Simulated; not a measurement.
Problem. Pa3.25+, 87.75 electrons, occupied as [Hg] 5f2 6p(up 3, down 2.75) (fractional occupations, a model configuration). Method: scalar-relativistic Kohn-Sham, PBE, spin-polarised, spherical densities, finite nucleus; open shells are filled with parallel spins first (spin-orbit coupling, left out, can overturn this in heavy ions); Fermi nuclear charge, rms radius 5.6995 fm; computed with a radial shooting solver on a logarithmic mesh with Libxc functionals. Some entries of the table are withheld. Estimate them.

orbital  occ.  eigenvalue (eV)  <1/r> (bohr^-1)  <r^2> (bohr^2)
1s up       1        -112914.2            120.2       0.0002701
1s down     1        -112914.2            120.2       0.0002701
2s up       1        -21047.26            28.33        0.004041
2s down     1        -21047.26            28.33        0.004041
2p up       3        -17567.23            23.82        0.003591
2p down     3        -17567.22            23.82        0.003591
3s up       1        -5312.956            10.46         0.02588
3s down     1        -5312.788            10.46         0.02588
3p up       3        -4343.512            9.182         0.02762
3p down     3        -4343.337            9.182         0.02762
3d up       5        -3485.152            8.530         0.02299
3d down     5        -3485.016            8.530         0.02299
4s up       1        -1362.611            4.559          0.1199
4s down     1        -1362.494            4.558          0.1199
4p up       3        -1045.575            4.023          0.1395
4p down     3        -1045.476            4.023          0.1395
4d up       5        -720.6623            3.633          0.1526
4d down     5        -720.5554            3.633          0.1526
4f up       7        -374.5158            3.287          0.1539
4f down     7        -374.3489            3.287          0.1538
5s up       1        -319.9361            2.043          0.5206
5s down     1        -319.3579            2.045          0.5196
5p up       3        -222.7586            1.764          0.6625
5p down     3        -221.9707            1.767          0.6606
5d up       5        -119.0572            1.455          0.9348
5d down     5        -118.0043            1.459          0.9310
6s up       1              (1)           0.8771           2.499
6s down     1              (2)           0.8749           2.512
6p up       3         -47.6332           0.7124           3.651
6p down  2.75         -46.4603           0.7075           3.698
5f up       2         -27.8334           0.9008           2.571
5f down     0         -26.5739           0.8967           2.629

Solution. 
(1) 6s up eigenvalue (eV): -71.4416
(2) 6s down eigenvalue (eV): -70.0737

Time and hardware: the calculation behind this took 0.39 s of wall time on one thread (processor not recorded).
